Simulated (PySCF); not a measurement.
This PySCF input asks for the NMR shieldings of `C=CCC[S@@+]1C[CH2][AlH2-]1`, C6H13AlS; the geometry comes from GFN2-xTB.

```python
import basis_set_exchange as bse
import numpy as np
from pyscf import gto, dft
from pyscf.prop import nmr

atoms = """
C    -3.144342   -0.817186    1.398558
C    -2.717126   -0.610655    0.167873
C    -1.405385   -1.105699   -0.358663
C    -0.474389    0.068711   -0.632285
S     1.122610   -0.536785   -1.274810
C     2.054154    1.042048   -1.293483
C     2.327946    1.499556    0.146789
Al    2.175405   -0.349367    0.976242
H    -2.562757   -1.380135    2.109945
H    -4.089753   -0.437504    1.746742
H    -3.309957   -0.036776   -0.532820
H    -1.559385   -1.663743   -1.285810
H    -0.931649   -1.768200    0.369565
H    -0.891618    0.743388   -1.380666
H    -0.280124    0.614176    0.298499
H     1.487425    1.745472   -1.905480
H     2.977598    0.792909   -1.815989
H     3.280663    2.043793    0.159257
H     1.573438    2.244866    0.440344
H     3.364003   -1.325223    0.757743
H     0.994323   -0.746705    1.907975
"""
names = dict.fromkeys(["C", "S", "Al", "H"], "pcSseg-1")
basis = {el: gto.basis.parse(bse.get_basis(n, elements=[el], fmt="nwchem")) for el, n in names.items()}
mol = gto.M(atom=atoms, basis=basis, charge=0, verbose=0)
mf = dft.RKS(mol, xc="PBE0")
mf.grids.level = 2
mf.grids.alignment = dft.numint.BLKSIZE   # the property module wants whole blocks of grid points
mf.conv_tol = 1e-9
mf.kernel()

calc = nmr.RKS(mf)   # GIAO
C = mf.mo_coeff
Co = C[:, mf.mo_occ > 0]
resp = mf.gen_response(singlet=True, hermi=2)
def vind(x):   # induced exchange potential for any number of trial vectors
    d = np.einsum("pi,xij,qj->xpq", C, 2 * x.reshape(-1, C.shape[1], Co.shape[1]), Co, optimize=True)
    return np.einsum("xpq,pi,qj->xij", resp(d - d.transpose(0, 2, 1)), C, Co, optimize=True).ravel()
mo1, _ = nmr.rhf.solve_mo1(calc, with_cphf=vind)
sigma = calc.kernel(mo1)
for i, s in enumerate(sigma):   # ppm
    print("%2d %-2s %9.2f" % (i, mol.atom_pure_symbol(i), np.trace(s) / 3))
```

**Question.** What does it print?

**Answer.** 
```
 0 C      61.19
 1 C      42.92
 2 C     151.20
 3 C     144.62
 4 S     530.87
 5 C     145.30
 6 C     178.15
 7 Al    382.58
 8 H      26.02
 9 H      26.22
10 H      25.59
11 H      29.41
12 H      29.34
13 H      29.05
14 H      28.40
15 H      28.37
16 H      28.30
17 H      30.62
18 H      30.21
19 H      26.81
20 H      27.21
```

These numbers come from an equivalent density-fitted implementation of the same equations, which agrees with the script to about 0.01 ppm for H and up to a few tenths of a ppm for heavy atoms, so last digits may differ.

Size and cost of the density-fitted run: 215 basis functions, 80 s wall time on 1 thread of an Arm Neoverse N1, shared host; peak memory 0.88 GiB.
